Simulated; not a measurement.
The molybdenum ion Mo4+, configuration [Ar] 3d10 4s2 4p5 4d2 5s1 (not the ground configuration).

Method: scalar-relativistic Kohn-Sham, PBE, spin-polarised, spherical densities, finite nucleus; open shells are filled with parallel spins first (spin-orbit coupling, left out, can overturn this in heavy ions); Fermi nuclear charge, rms radius 4.4091 fm; computed with a radial shooting solver on a logarithmic mesh with Libxc functionals.

Energy parts (hartree):
| part | energy |
|---|---|
| total | -4043.59063 |
| kinetic | 4169.47387 |
| electron-nucleus | -9667.62415 |
| Hartree | 1576.24150 |
| exchange-correlation | -121.68185 |

Orbitals (lengths in bohr, moments of r in powers of bohr; r(max) is where P^2 peaks; r(90%) holds 90 % of the orbital's charge):
orbital  occ.  eigenvalue (hartree)      <r>   r(max)  r(90%)
1s up       1             -730.5901  0.03517  0.02287  0.0630
1s down     1             -730.5820  0.03517  0.02287  0.0630
2s up       1             -105.0266   0.1537   0.1296   0.237
2s down     1             -105.0094   0.1537   0.1296   0.237
2p up       3             -94.12127   0.1339   0.1036   0.218
2p down     3             -94.10462   0.1339   0.1036   0.218
3s up       1             -19.62280   0.4286   0.3835   0.633
3s down     1             -19.60701   0.4286   0.3836   0.633
3p up       3             -16.04877   0.4303   0.3769   0.650
3p down     3             -16.03103   0.4301   0.3771   0.650
3d up       5             -10.23704   0.4146   0.3222   0.663
3d down     5             -10.21455   0.4142   0.3224   0.662
4s up       1              -4.37769    1.077   0.9789    1.56
4s down     1              -4.25591    1.073   0.9752    1.55
4p up       3              -3.38419    1.175    1.050    1.72
4p down     2              -3.25749    1.172    1.046    1.72
4d up       2              -1.93224    1.456    1.241    2.20
4d down     0              -1.80456    1.463    1.238    2.22
5s up       1              -1.46821    2.430    2.279    3.44
5s down     0              -1.36938    2.441    2.290    3.45
5p up       0              -1.19320    2.737    2.560    3.89
5d up       0              -0.80397    3.500    3.331    5.00
4f up       0              -0.78490    2.596    2.178    4.04
6s up       0              -0.71500    4.485    4.483    6.23

The highest occupied level is 5s up at -39.952 eV. The configuration is held as typed, so some empty levels lie below it. The electron density at the nucleus is 9.273e+04 e/bohr^3 (large components only). Spin moment in Bohr magnetons: 4. The spin density at the nucleus is 27.77 e/bohr^3 (1s -0.34, 2s -0.43, 3s 0.44, 4s -2.11, 5s 30.20).

Run time: the calculation behind this took 0.23 s (wall time) on one thread (processor not recorded).
